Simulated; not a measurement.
The seaborgium ion Sg2.25+, 103.75 electrons, occupied as [Rn] 5f14 6d2.75 7s1 (fractional occupations, a model configuration).

Method: Dirac Kohn-Sham, PBE, spin-unpolarised, spherical densities, finite nucleus; open shells are shared between the two j in proportion to 2j + 1; Fermi nuclear charge, rms radius 5.97 fm (estimated from 0.836 A^(1/3) + 0.57 fm); computed with a radial shooting solver on a logarithmic mesh with Libxc functionals.

Energy parts (hartree):
part                        energy
total                  -40744.4416
kinetic                 54955.9683
electron-nucleus      -109799.9030
Hartree                 14727.6956
exchange-correlation     -628.2025

Orbitals (lengths in bohr, moments of r in powers of bohr; r(max) is where P^2 peaks):
1s1/2: occ. 2; eigenvalue (hartree) -6068.680; <r^4> 8.828e-08; r(max) 0.006081; small-component weight 1.79e-01
2s1/2: occ. 2; eigenvalue (hartree) -1201.422; <r^4> 0.00001101; r(max) 0.03845; small-component weight 4.35e-02
2p1/2: occ. 2; eigenvalue (hartree) -1167.215; <r^4> 5.923e-06; r(max) 0.02596; small-component weight 4.40e-02
2p3/2: occ. 4; eigenvalue (hartree) -874.2965; <r^4> 0.00001509; r(max) 0.03692; small-component weight 3.45e-02
3s1/2: occ. 2; eigenvalue (hartree) -317.1157; <r^4> 0.0003930; r(max) 0.1098; small-component weight 1.52e-02
3p1/2: occ. 2; eigenvalue (hartree) -300.7467; <r^4> 0.0003217; r(max) 0.1004; small-component weight 1.53e-02
3p3/2: occ. 4; eigenvalue (hartree) -230.8262; <r^4> 0.0006321; r(max) 0.1218; small-component weight 1.25e-02
3d3/2: occ. 4; eigenvalue (hartree) -205.1661; <r^4> 0.0003853; r(max) 0.09254; small-component weight 1.24e-02
3d5/2: occ. 6; eigenvalue (hartree) -192.4194; <r^4> 0.0004606; r(max) 0.09793; small-component weight 1.17e-02
4s1/2: occ. 2; eigenvalue (hartree) -87.99968; <r^4> 0.007492; r(max) 0.2432; small-component weight 5.83e-03
4p1/2: occ. 2; eigenvalue (hartree) -80.16617; <r^4> 0.007322; r(max) 0.2377; small-component weight 5.74e-03
4p3/2: occ. 4; eigenvalue (hartree) -60.69797; <r^4> 0.01318; r(max) 0.2774; small-component weight 4.66e-03
4d3/2: occ. 4; eigenvalue (hartree) -48.43342; <r^4> 0.01279; r(max) 0.2636; small-component weight 4.44e-03
4d5/2: occ. 6; eigenvalue (hartree) -45.11483; <r^4> 0.01483; r(max) 0.2741; small-component weight 4.20e-03
4f5/2: occ. 6; eigenvalue (hartree) -28.96856; <r^4> 0.01285; r(max) 0.2262; small-component weight 3.85e-03
4f7/2: occ. 8; eigenvalue (hartree) -28.01634; <r^4> 0.01377; r(max) 0.2307; small-component weight 3.76e-03
5s1/2: occ. 2; eigenvalue (hartree) -21.89509; <r^4> 0.1150; r(max) 0.4890; small-component weight 2.12e-03
5p1/2: occ. 2; eigenvalue (hartree) -18.52096; <r^4> 0.1288; r(max) 0.4958; small-component weight 2.01e-03
5p3/2: occ. 4; eigenvalue (hartree) -13.21647; <r^4> 0.2343; r(max) 0.5726; small-component weight 1.58e-03
5d3/2: occ. 4; eigenvalue (hartree) -8.29208; <r^4> 0.3349; r(max) 0.5985; small-component weight 1.35e-03
5d5/2: occ. 6; eigenvalue (hartree) -7.52126; <r^4> 0.3953; r(max) 0.6214; small-component weight 1.26e-03
6s1/2: occ. 2; eigenvalue (hartree) -4.07069; <r^4> 2.436; r(max) 1.001; small-component weight 5.55e-04
6p1/2: occ. 2; eigenvalue (hartree) -2.97512; <r^4> 3.559; r(max) 1.067; small-component weight 4.66e-04
6p3/2: occ. 4; eigenvalue (hartree) -2.04449; <r^4> 7.792; r(max) 1.274; small-component weight 3.16e-04
5f5/2: occ. 6; eigenvalue (hartree) -1.92084; <r^4> 1.352; r(max) 0.6976; small-component weight 8.02e-04
5f7/2: occ. 8; eigenvalue (hartree) -1.78462; <r^4> 1.530; r(max) 0.7122; small-component weight 7.65e-04
7s1/2: occ. 1; eigenvalue (hartree) -0.87859; <r^4> 85.88; r(max) 2.370; small-component weight 9.44e-05
6d3/2: occ. 1.1; eigenvalue (hartree) -0.87120; <r^4> 32.31; r(max) 1.622; small-component weight 1.59e-04
6d5/2: occ. 1.65; eigenvalue (hartree) -0.80520; <r^4> 40.64; r(max) 1.716; small-component weight 1.41e-04

The highest occupied level is 6d5/2 at -21.911 eV. The density falls to 0.001 e/bohr^3 at r = 4.03 bohr.

The calculation behind this took 0.23 s (wall time) on one thread (processor not recorded).
